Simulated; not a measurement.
A set of 12 reactions (ligand exchange), with CCSD(T)/CBS values in kJ/mol:

| reaction | ΔE |
| --- | --- |
| `O[SiH]([SiH3])P` + H–F → `F[SiH]([SiH3])P` + H₂O | -39.5 |
| `[NH2][SnH2][SiH2]O` + NH₃ → `[NH2][SnH2][NH2]` + `O[SiH3]` | 29.8 |
| `COB(N)O` + `O[SiH3]` → `COB(N)O[SiH3]` + H₂O | -7.3 |
| `N#C[SiH](F)F` + `[SiH3]S` → `F[SiH](F)S[SiH3]` + `C#N` | -40.1 |
| `[PH2][GeH2][SH]` + H₂S → `PS` + `[SH][GeH3]` | 26.6 |
| `OB(O)O` + `CCO` → `CCOB(O)O` + H₂O | -5.9 |
| `[OH][Ga]([Br])[Br]` + H–F → `[F][Ga]([Br])[Br]` + H₂O | -16.3 |
| `C[SiH]1CO1` + HBr → `Br[SiH]1CO1` + CH₄ | -97.3 |
| `O=C[SiH2]Cl` + `CN[SiH2]O` → `CN([SiH2]O)[SiH2]Cl` + `C=O` | -87.0 |
| `F[Si](F)(F)Br` + `[OH][InH2]` → `F[Si](F)(Br)[O][InH2]` + H–F | -15.5 |
| `[SiH3]C[AsH2]` + `N[SiH3]` → `[SiH3]N[AsH2]` + `C[SiH3]` | 2.2 |
| `O=CB[SiH3]` + `NBO` → `NBO[SiH3]` + `BC=O` | -98.7 |

Computed with an electronic-structure code on PBE0-D4/def2-TZVP structures; ΔE is electronic, products minus reactants. CBS: MP2 limit from def2 TZ/QZ plus the TZ coupled-cluster correction, frozen cores. This one scheme is used for every species. DFT in def2-TZVPP. B3LYP here is the variant with VWN-RPA as its local correlation; programs differ in this. def2 core potentials past Kr. For As, Br, Ga, Ge, In, Sn outer-core shells are correlated without core-valence functions, which leaves a few kJ/mol of doubt a bond. Scalar relativity is left out up to krypton. Each species was taken in one conformer, which may not be the lowest.

Task: Give the mean, mean absolute and largest difference (level minus CCSD(T)/CBS, kJ/mol) for: B2PLYP, PBE, PBE0, B3LYP, HF/def2-TZVPP, MP2/def2-TZVPP, SCS-MP2/def2-TZVPP, CCSD/def2-TZVPP, HF/def2-QZVPP, MP2/def2-QZVPP, SCS-MP2/def2-QZVPP, HF/CBS(def2), MP2/CBS(def2), CCSD/CBS(def2). (Best estimate.)

Result: the program gave:
| level | mean | mean absolute | largest |
| --- | --- | --- | --- |
| B2PLYP | 1.0 | 4.8 | 9.3 |
| PBE | 7.9 | 9.9 | 25.6 |
| PBE0 | 5.1 | 6.7 | 16.1 |
| B3LYP | 2.7 | 7.3 | 17.4 |
| HF/def2-TZVPP | -5.9 | 10.9 | -31.4 |
| MP2/def2-TZVPP | -0.4 | 3.1 | -7.5 |
| SCS-MP2/def2-TZVPP | -1.5 | 4.2 | -13.0 |
| CCSD/def2-TZVPP | 0.4 | 3.1 | -7.3 |
| HF/def2-QZVPP | -6.7 | 11.6 | -33.3 |
| MP2/def2-QZVPP | -1.4 | 2.6 | -8.3 |
| SCS-MP2/def2-QZVPP | -2.4 | 3.9 | -12.5 |
| HF/CBS(def2) | -6.9 | 11.7 | -33.6 |
| MP2/CBS(def2) | -1.6 | 2.8 | -7.8 |
| CCSD/CBS(def2) | -0.7 | 1.5 | -3.9 |

The largest T1 diagnostic in the set is 0.021, for `BC=O` (customary mark 0.02).

CCSD(T)/CBS is a level of theory with its own doubt, and the functionals carry their triple-zeta basis error, so these figures describe this set and don't rank the functionals.

Wall times of runs on species here (2 to 14 atoms): PBE0-D4/def2-TZVPP single point (42 runs), 0.15 to 10 s each on 2 to 4 threads, plus one NVIDIA H100 GPU for 3 of the runs; CCSD(T)/def2-TZVPP single point (42 runs), 0.25 s to 7.1 min each on 2 to 4 threads, plus one NVIDIA H100 GPU for 7 of the runs; MP2/def2-QZVPP single point (27 runs), 3.2 to 45 s each on 2 to 4 threads, plus one NVIDIA H100 GPU for 4 of the runs; PBE0-D4/def2-TZVP vibrational analysis (35 runs), 0.8 s to 3.5 min each on 2 to 4 threads, plus one NVIDIA H100 GPU for one of the runs. They ran on various AMD EPYC and Arm Neoverse processors (where recorded). Some hosts and some GPUs were shared, so the times are rough. The program was a development build.
